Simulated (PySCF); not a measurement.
Compound: C3H12NSi2 (charge -1).
Cartesian coordinates in Å at the GFN2-xTB level; atoms count from 1:
```xyz
18
C3H12NSi2 angstrom
C     -1.505    0.610    0.990
C     -2.038   -0.109   -0.241
C     -1.124   -1.251   -0.655
Si     0.535   -0.667   -1.404
N      1.382    0.252   -0.303
Si     2.917    0.906   -0.217
H     -2.084    1.510    1.205
H     -1.552   -0.046    1.859
H     -0.465    0.874    0.815
H     -2.111    0.601   -1.070
H     -3.057   -0.476   -0.038
H     -0.949   -1.896    0.209
H     -1.642   -1.866   -1.398
H      1.139   -1.939   -1.925
H      0.120   -0.002   -2.684
H      2.923    1.953    0.842
H      4.022   -0.028    0.167
H      3.482    1.580   -1.428
```

Computed geometry: GFN2-xTB, gas phase.

Take the most abundant isotopes and a rigid rotor. The values belong to one conformer with, in the numbering `[CH3:1][CH2:2][CH2:3][SiH2:4][N-:5][SiH3:6]`, C1–C2–C3–Si4 -71°, C2–C3–Si4–N5 60°, C3–Si4–N5–Si6 171°.

**Question.** What are A, B and C (MHz)?

**Answer.** Ia = 132.65, Ib = 436.38, Ic = 538.03 u·Å²; 505379 MHz·u·Å²/I gives A = 3810, B = 1158, C = 939.3 MHz.

**Question.** Classify the top.

**Answer.** An asymmetric top: κ = (2 × 1158 − 3810 − 939.3)/(3810 − 939.3) = -0.85.

**Question.** Is it planar, by Δ = Ic − Ia − Ib?

**Answer.** Not planar: Δ = Ic − Ia − Ib = -31.00 u·Å². For a rigid frame Δ = −2 Σ m c², so Σ m c² = 15.50 u·Å² lies off the ab plane: 11.34 from hydrogen and 4.16 from heavier atoms. The atom farthest from that plane is 1.53 Å away.

**Question.** Estimate the classical rotational partition function at 10 K, 25 K and 100 K.

**Answer.** Point group C1, symmetry number σ = 1; q = (√π/σ)·√((kT/h)³/(ABC)), k/h = 20836.6 MHz/K: 2620 at 10 K, 10400 at 25 K, 82800 at 100 K.

No GFN2-xTB frequencies stand behind this structure, so it isn't proved a minimum. Zero-point vibration and centrifugal distortion are left out.

Time and hardware: the TDDFT wB97X-D/def2-SVPD run behind this (18 atoms in its input) took 36 s of wall time on one thread of AMD EPYC 9R45, with a peak memory of 0.96 GiB. The host was shared, so the time is rough.
